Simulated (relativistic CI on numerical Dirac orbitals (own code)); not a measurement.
**Radial parameters of Mc12+**

Computed by Dirac-Coulomb-Breit CI, orbitals from a KLI potential per configuration, model QED (radiative potential, 1s self-energy scaled to tabulated hydrogen-like ionisation energies up to Z = 110 and extrapolated), unscaled Slater integrals (own radial code, finite nucleus).

Slater integrals F^k, G^k are unscaled and averaged over j, outside the closed core [Xe] 4f14 5d10 5f14 6s2; ζ comes from projecting the Hamiltonian with its Breit term on Σ l·s of the shell.

- 6p6.6d3: F^2(6d,6d) = 87248, F^4(6d,6d) = 60428, ζ(6d) = 21710 cm⁻¹; <r>(6d) = 1.241, <r^2>(6d) = 1.714 (bohr units).
- 6p6.6d2.7s: F^2(6d,6d) = 87311, F^4(6d,6d) = 60452, ζ(6d) = 21993, G^2(6d,7s) = 41489 cm⁻¹; <r>(6d) = 1.239, <r^2>(6d) = 1.708, <r>(7s) = 1.593, <r^2>(7s) = 2.801 (bohr units).
- 6p6.6d2.6f: F^2(6d,6d) = 87336, F^4(6d,6d) = 60466, ζ(6d) = 22095, F^2(6d,6f) = 68438, F^4(6d,6f) = 45006, G^1(6d,6f) = 75754, G^3(6d,6f) = 48531, G^5(6d,6f) = 35540, ζ(6f) = 2121.5 cm⁻¹; <r>(6d) = 1.238, <r^2>(6d) = 1.707, <r>(6f) = 1.612, <r^2>(6f) = 2.901 (bohr units).

Problem. Give the Racah parameters of the d shell in 6p6.6d3.

Solution. B = F²/49 − 5F⁴/441 = 1095 cm⁻¹ and C = 35F⁴/441 = 4796 cm⁻¹.

Averages of the first 10 configurations, taken without configuration mixing, which lowers the lowest level and can move excited configurations by several eV; other configurations of the list can lie among them:

```tsv
Configuration	Parity	States	Average energy above the lowest level (eV)
6p6.6d3	even	120	13.3
6p6.6d2.7s	even	90	36.7
6p6.6d2.6f	odd	630	78.6
6p5.6d4	odd	1260	99.6
6p6.6d2.7p	odd	270	67.1
6p6.6d.7s.7p	odd	120	91.1
6p6.6d.6f.7s	odd	280	103.3
6p6.6d2.6g	even	810	129.1
6p6.6d2.5g	even	810	93.9
6p6.6d2.7d	even	450	98.5
```

Time and hardware: the run behind this took 4.2 s of wall time on one thread of Intel Xeon 6975P-C (Granite Rapids). The host was shared with other jobs, which can slow a run.
